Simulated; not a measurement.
Polarisability of neutral uranium, [Rn] 5f3 6d1 7s2, at imaginary frequency. All-electron calculation, non-relativistic Kohn-Sham, LDA (Slater exchange, Perdew-Wang correlation), spin-unpolarised, spherical densities, point nucleus; relativity is left out, which matters for an element this heavy. Program: a radial shooting solver on a logarithmic mesh with Libxc functionals. Response by self-consistent Sternheimer equations with the Hartree and adiabatic LDA kernel.

| w (hartree) | alpha1(iw) (bohr^3) |
|---|---|
| 0.00266 | 219.5 |
| 0.0143 | 215.6 |
| 0.0360 | 196.5 |
| 0.0697 | 153.9 |
| 0.118 | 102.3 |
| 0.186 | 62.20 |
| 0.280 | 37.46 |
| 0.413 | 23.18 |
| 0.605 | 14.66 |
| 0.892 | 9.178 |
| 1.35 | 5.441 |
| 2.12 | 2.941 |
| 3.59 | 1.386 |
| 6.94 | 0.5065 |
| 17.5 | 0.1136 |

Static values: alpha1 = 219.6 bohr^3 (32.54 angstrom^3; uncoupled 461.7). The dipole shielding factor is 0.999, as the force sum rule N/Z = 1.000 demands. Recommended static value: 129 bohr^3 (Schwerdtfeger and Nagle, 2023 table).

Beside tabulated values, note that spin-unpolarised runs miss the spin-polarisation part of the exchange energy of open shells.

The calculation behind this took 0.98 s of wall time on one thread (processor not recorded).
